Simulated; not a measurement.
Reactions of CH9NSi2 (`NC([SiH3])[SiH3]`).

Gas-phase electronic energies from the program, PBE0-D4/def2-TZVP geometries. CCSD(T)/CBS adds triple-zeta CCSD(T) − MP2 to the extrapolated MP2 energy (def2 sets, frozen cores). This one scheme is used for every species, atoms too. For atomizations the MP2-based limit and the directly extrapolated one differ by several kJ/mol either way, and by 10 to 25 for some Ge, Se and Sn compounds, so smaller differences from it don't rank the levels. DFT in def2-TZVPP. No spin–orbit coupling; open shells (•) take unrestricted orbitals. Spin–orbit coupling would lower the free atoms: a little for C, Si. Elements past krypton have def2 core potentials. Bonds to I, Sc, Se are less sure, by a few kJ/mol each and by 10 to 20 or more in all where they break to atoms, as the def2 sets lack core-valence functions. Scalar relativity is left out up to krypton. Each species was taken in one conformer, which may not be the lowest.

| reaction | HF/CBS(def2) (kJ/mol) | ωB97M-V (kJ/mol) |
| --- | --- | --- |
| `NC([SiH3])[SiH3]` + `NCBCl` → `[SiH3]NCBCl` + `NC[SiH3]` | -63 | -43 |
| `NC([SiH3])[SiH3]` + HI → `[SiH3]C([SiH3])I` + NH₃ | -53 | -57 |
| `NC([SiH3])[SiH3]` + CH₃NH₂ → `CNC(N)[SiH3]` + SiH₄ | 39 | 41 |
| `NC([SiH3])[SiH3]` → `NC[SiH2][SiH3]` | -10 | -4 |
| `NC([SiH3])[SiH3]` → C• + 9 H• + N• + 2 Si• | 3070 | 4190 |
| `NC([SiH3])[SiH3]` + `O[Si]O[SiH3]` → `[SiH3]O[Si]O[SiH3]` + `NC[SiH3]` | -137 | -98 |
| `NC([SiH3])[SiH3]` + `C[O][Sc]([OH])[Cl]` → `C[O][Sc]([Cl])[O][SiH3]` + `NC[SiH3]` | -152 | -114 |
| `NC([SiH3])[SiH3]` + H₂Se → `NC([SiH3])[SeH]` + SiH₄ | 34 | 37 |
| `NC([SiH3])[SiH3]` → `CN([SiH3])[SiH3]` | -143 | -117 |
| `NC([SiH3])[SiH3]` + `N[SiH](O)[SiH3]` → `O[SiH]([SiH3])N[SiH3]` + `NC[SiH3]` | -74 | -60 |

Task: Give the CCSD(T)/CBS values in the same order. (An estimate is asked.)

Result: Computed: -44, -72, 42, -8, 4180, -102, -120, 33, -120, -61 kJ/mol.

Largest T1 diagnostic: 0.015, for `C[O][Sc]([OH])[Cl]`.

Wall-clock times of runs on species here (2 to 15 atoms): PBE0-D4/def2-TZVPP single point (20 runs), 0.35 to 13 s each on 2 to 4 threads, plus one NVIDIA H100 GPU for 2 of the runs; PBE0-D4/def2-TZVP vibrational analysis (15 runs), 3.6 s to 3.1 min each on 2 to 4 threads, plus one NVIDIA H100 GPU for one of the runs. They ran on various AMD EPYC, Arm Neoverse and Intel Xeon processors (where recorded). Some hosts and some GPUs were shared, so the times are rough. The program was a development build.
